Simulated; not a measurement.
Reaction (formal exchange of groups at a Zn–C bond): `[CH3][ZnH]` + `FC[SiH3]` → `FC[SiH2][ZnH]` + CH₄

Program: an electronic-structure code. Geometries: PBE0-D4/def2-TZVP. ΔE: electronic, gas phase. CBS: MP2 limit from def2 TZ/QZ plus the TZ coupled-cluster correction, frozen cores. This one scheme is used for every species. DFT in def2-TZVPP. B3LYP here is the variant with VWN-RPA as its local correlation; programs differ in this. HSE06 is defined as in plane-wave codes. Scalar relativity is left out up to krypton. Each species was taken in one conformer, which may not be the lowest.

| level | ΔE (kJ/mol) |
| --- | --- |
| B3LYP-D4 | -47.4 |
| r2SCAN0-D4 | -47.6 |
| HSE06-D4 | -51.5 |
| CAM-B3LYP-D4 | -42.3 |
| ωB97M-V | -43.7 |
| PBE | -49.8 |
| MP2/def2-SVP | -42.2 |
| CCSD/CBS(def2) | -42.5 |

**Question.** What does CCSD(T)/CBS give? (Estimate.)

**Answer.** Computed: -42.3 kJ/mol. The listed levels differ from it by -5.1, -5.3, -9.2, 0.0, -1.4, -7.5, 0.1, -0.2 kJ/mol.

Largest T1 diagnostic among the species: 0.014.

At CCSD(T), def2-SVP lies −5.4 kJ/mol from the extrapolated value and def2-TZVPP +1.6 kJ/mol. In def2-TZVPP, CCSD(T) changes the Hartree–Fock value by +4.7 kJ/mol (the triples alone add +0.2 kJ/mol) and MP2 changes it by +10.9 kJ/mol. Leaving LDA and LC-ωPBE aside and taking each functional with its dispersion term where it has one, the values, not all of them listed here, spread over 10.2 kJ/mol, from HSE06-D4 to B2PLYP. LDA lies +5.3 kJ/mol from PBE without D4.

CCSD(T)/CBS has its own doubt, a few kJ/mol, so smaller differences from it don't rank the levels.

Wall-clock times of runs on species here (5 to 9 atoms): CCSD(T)/def2-SVP single point (2 runs), 0.2 to 1.2 s each on 2 threads; B3LYP-D4/def2-TZVPP single point (4 runs), 0.4 to 3.8 s each on 2 to 4 threads; wB97M-V/def2-TZVPP single point (4 runs), 0.9 to 9.5 s each on 2 to 4 threads; PBE0-D4/def2-TZVP vibrational analysis (4 runs), 1.7 to 88 s each on 2 to 4 threads. The processor was Arm Neoverse V2 (where recorded). Some hosts were shared, so the times are rough. The program was a development build.
